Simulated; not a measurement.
Results of a calculation; reference values are marked as such.
Species: Hs4+. Configuration: [Rn] 5f14 6d4 (the NIST ground configuration). Code: a radial shooting solver on a logarithmic mesh with Libxc functionals. Model: Dirac Kohn-Sham, OLYP, spin-unpolarised, spherical densities, finite nucleus; open shells fill j = l - 1/2 first; Fermi nuclear charge, rms radius 5.97 fm (estimated from 0.836 A^(1/3) + 0.57 fm).

Spin-orbit splittings of the eigenvalues, e(l+1/2) - e(l-1/2), with zeta = 2 splitting/(2l+1) and mean radii in bohr:

| shell | occ. | splitting (eV) | zeta (eV) | <r> j=l-1/2 | <r> j=l+1/2 |
|---|---|---|---|---|---|
| 2p | 6 | 8829 | 5886 | 0.03387 | 0.04654 |
| 3p | 6 | 2117 | 1411 | 0.1056 | 0.1282 |
| 3d | 10 | 378.7 | 151.5 | 0.1095 | 0.1157 |
| 4p | 6 | 594.5 | 396.3 | 0.2404 | 0.2822 |
| 4d | 10 | 99.79 | 39.92 | 0.2740 | 0.2854 |
| 4f | 14 | 28.92 | 8.264 | 0.2652 | 0.2706 |
| 5p | 6 | 165.1 | 110.1 | 0.4976 | 0.5820 |
| 5d | 10 | 23.86 | 9.542 | 0.6218 | 0.6484 |
| 5f | 14 | 4.531 | 1.295 | 0.7895 | 0.8095 |
| 6p | 6 | 31.23 | 20.82 | 1.105 | 1.335 |
| 6d | 4 | 2.673 | 1.069 | 1.713 | 1.804 |
| 7p | 0 | 4.969 | 3.313 | 2.667 | 3.113 |

Timing: the run behind this took 0.28 s of wall time on one thread (processor not recorded).
